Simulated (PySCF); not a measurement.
Here is a job for PySCF.
```python
from pyscf import gto, scf
from pyscf.hessian import thermo

mol = gto.Mole()
mol.atom = '''
    C     0.11022662    0.72232523   -0.00760330
    N    -0.07793749   -0.65988281    0.00682426
    H    -0.52348062   -1.00719693    0.83413607
    H    -0.53226968   -1.02314922   -0.80877393
    H     0.47492261    1.16676446    0.91080268
    H     0.46503041    1.14880994   -0.93831485
'''
mol.basis = 'def2-svp'
mol.spin = 1
mol.verbose = 3
mol.nucprop = {3: {'mass': 2.0141018}}
mol.build()

mf = scf.UHF(mol)
mf.kernel()
hess = mf.Hessian().kernel()
freq = thermo.harmonic_analysis(mf.mol, hess)
thermo.dump_normal_mode(mf.mol, freq)
th = thermo.thermo(mf, freq['freq_au'], 298.15, 101325)
print('ZPE / Eh', th['ZPE'][0])
```

Task: Give the nuclear repulsion energy at the level HF/def2-SVP, frequencies run with PySCF.

Result: 37.2395 Eh

Task: Predict the total energy from HF/def2-SVP, frequencies.

Result: -94.5235 Eh

Task: What harmonic frequencies (imaginary ones negative) does HF/def2-SVP, frequencies give?

Result: 402, 661, 807, 914, 1238, 1343, 1563, 1629, 2791, 3276, 3392, 3824 cm⁻¹

Task: What is the computed zero-point energy (HF/def2-SVP, frequencies)?

Result: 31.2 kcal/mol

Task: Estimate the <S^2> that HF/def2-SVP, frequencies returns for this input.

Result: 0.760

Task: Predict the number of basis functions from HF/def2-SVP, frequencies.

Result: 48

These values belong to the state on which the SCF converged, which isn't shown to be the lowest.
